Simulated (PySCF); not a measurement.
# SMILES CO[SiH2]I, CH5IOSi: shieldings with and without spin–orbit coupling

Numbering as in the mapped SMILES `[CH3:1][O:2][SiH2:3][I:4]`. Hydrogens are named by the atom that carries them.

Calculated values (PySCF 2.14 with density-fitted X2C routines): GIAO shieldings, PBE/pcSseg-1 (x2c-TZVPall-2c with s functions decontracted on I), no solvent, finite nuclei, GFN2-xTB geometry. The geometry comes from tight binding; its bonds to heavy atoms can be off by up to a tenth of an ångström.

Equivalent atoms are averaged.

Isotropic shieldings, SFX2C-1e:
```json
{"atoms": "I4", "σ (ppm)": "4546"}
{"atoms": "O2", "σ (ppm)": "305.6"}
{"atoms": "C1", "σ (ppm)": "127.1"}
{"atoms": "H(C1)", "σ (ppm)": "27.60"}
{"atoms": "H(Si3)", "σ (ppm)": "25.40"}
```

Problem. What does spin–orbit coupling add to each value?

Solution. 
```
 atoms  place against the nearest atom past Zn  spin change  σ, full (ppm)
    I4                                  itself        +1169           5715
    O2                            2 bonds away         +5.9          311.5
    C1                            3 bonds away         -0.1          127.0
 H(C1)                            4 bonds away        +0.02          27.62
H(Si3)                            2 bonds away        +0.03          25.43
```

Spin change: spin–orbit X2C less spin-free X2C; at a heavy nucleus it also holds the spin-dependent field terms, which shield all compounds of the element alike (a few ppm at F already). Among H and C the largest spin change is at C1 (3 bonds away): deshielded by 0.1 ppm, so its chemical shift rises against a spin-free estimate.

Problem. How much does spin–orbit coupling lower the total energy, and what happens to the HOMO–LUMO gap?

Solution. With screened-nuclear spin–orbit coupling the energy falls by 33.3 eV, nearly all of it in the cores of the heavy atoms; the gap goes from 5.09 to 4.84 eV.

Cost: of two timed runs behind this (inputs of 9 atoms), the shorter took 12 s of wall time and the longer 31 s, on one thread of Intel Xeon 6975P-C. The hosts were shared with other jobs.
